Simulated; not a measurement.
Effect of the nuclear size on neutral moscovium, [Rn] 5f14 6d10 7s2 7p3. Method: Dirac Kohn-Sham, PBE, spin-unpolarised, spherical densities, finite nucleus; open shells fill j = l - 1/2 first; Fermi nuclear charge, rms radius 6.1 fm; computed with a radial shooting solver on a logarithmic mesh with Libxc functionals. The rms radius is varied about that value; shifts are against it.

[
 {"rms radius (fm)": "4.889", "total energy shift (eV)": "-1380", "density at nucleus (e/bohr^3)": "5.753e+07", "1s1/2 shift (meV)": "-483000", "2s1/2 shift (meV)": "-107000", "6s1/2 shift (meV)": "-575", "6p1/2 shift (meV)": "-88.8", "7s1/2 shift (meV)": "-77.8", "7p1/2 shift (meV)": "-3.14", "7p3/2 shift (meV)": "5.24"},
 {"rms radius (fm)": "5.6702", "total energy shift (eV)": "-493", "density at nucleus (e/bohr^3)": "4.962e+07", "1s1/2 shift (meV)": "-172000", "2s1/2 shift (meV)": "-38200", "6s1/2 shift (meV)": "-205", "6p1/2 shift (meV)": "-31.8", "7s1/2 shift (meV)": "-27.7", "7p1/2 shift (meV)": "-1.13", "7p3/2 shift (meV)": "1.88"},
 {"rms radius (fm)": "6.1036", "total energy shift (eV)": "0", "density at nucleus (e/bohr^3)": "4.61e+07", "1s1/2 shift (meV)": "0.000", "2s1/2 shift (meV)": "0.000", "6s1/2 shift (meV)": "0.000", "6p1/2 shift (meV)": "0.000", "7s1/2 shift (meV)": "0.000", "7p1/2 shift (meV)": "0.000", "7p3/2 shift (meV)": "0.000"},
 {"rms radius (fm)": "6.6956", "total energy shift (eV)": "674", "density at nucleus (e/bohr^3)": "4.203e+07", "1s1/2 shift (meV)": "236000", "2s1/2 shift (meV)": "52100", "6s1/2 shift (meV)": "280", "6p1/2 shift (meV)": "43.7", "7s1/2 shift (meV)": "37.7", "7p1/2 shift (meV)": "1.56", "7p3/2 shift (meV)": "-2.57"},
 {"rms radius (fm)": "7.2084", "total energy shift (eV)": "1260", "density at nucleus (e/bohr^3)": "3.903e+07", "1s1/2 shift (meV)": "440000", "2s1/2 shift (meV)": "97200", "6s1/2 shift (meV)": "521", "6p1/2 shift (meV)": "81.8", "7s1/2 shift (meV)": "70.3", "7p1/2 shift (meV)": "2.93", "7p3/2 shift (meV)": "-4.81"}
]

Slopes of the eigenvalues against <r^2> in GHz/fm^2, as finite differences over the two radii next to the reference (eigenvalue slopes, not the field-shift constants of lines): 1s1/2 7780000, 2s1/2 1720000, 6s1/2 9240, 6p1/2 1440, 7s1/2 1250, 7p1/2 51.4, 7p3/2 -84.9.

Timing: 5 timed runs behind this needed 0.36 to 0.49 s of wall time each (median 0.42 s), on one thread (processor not recorded).
